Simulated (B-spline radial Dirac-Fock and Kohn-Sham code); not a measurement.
Atomic neptunium: differential elastic cross section for electrons at 111 keV

Method: relativistic (Dirac) partial waves in the static field of the Dirac-Fock atom with Furness-McCarthy exchange, without polarisation or absorption potentials. Computed with an atomic code on a B-spline grid.

```tsv
θ (°)	dσ/dΩ (a₀²/sr)	Sherman function
5	2.85	0.000
10	0.302	0.000
15	0.0769	0.002
20	0.0276	0.007
25	0.0125	0.018
30	0.00662	0.032
35	0.00388	0.045
40	0.00248	0.054
45	0.00170	0.055
50	0.00123	0.045
55	0.000938	0.023
60	0.000740	-0.009
65	0.000601	-0.050
70	0.000500	-0.098
75	0.000424	-0.151
80	0.000365	-0.206
85	0.000318	-0.262
90	0.000281	-0.316
95	0.000250	-0.367
100	0.000225	-0.413
105	0.000205	-0.453
110	0.000187	-0.484
115	0.000173	-0.507
120	0.000161	-0.520
125	0.000151	-0.523
130	0.000142	-0.516
135	0.000135	-0.498
140	0.000129	-0.471
145	0.000124	-0.434
150	0.000120	-0.389
155	0.000117	-0.336
160	0.000114	-0.277
165	0.000112	-0.212
170	0.000111	-0.144
175	0.000110	-0.073
```

The total elastic cross section is 1.06 a₀², the first transport cross section 0.00591 a₀² and the second, weighted with (3/2) sin²θ, 0.0126 a₀². The mean deflection is ⟨1 − cos θ⟩ = 0.00555, and 0.10 % of the collisions scatter beyond 90°.
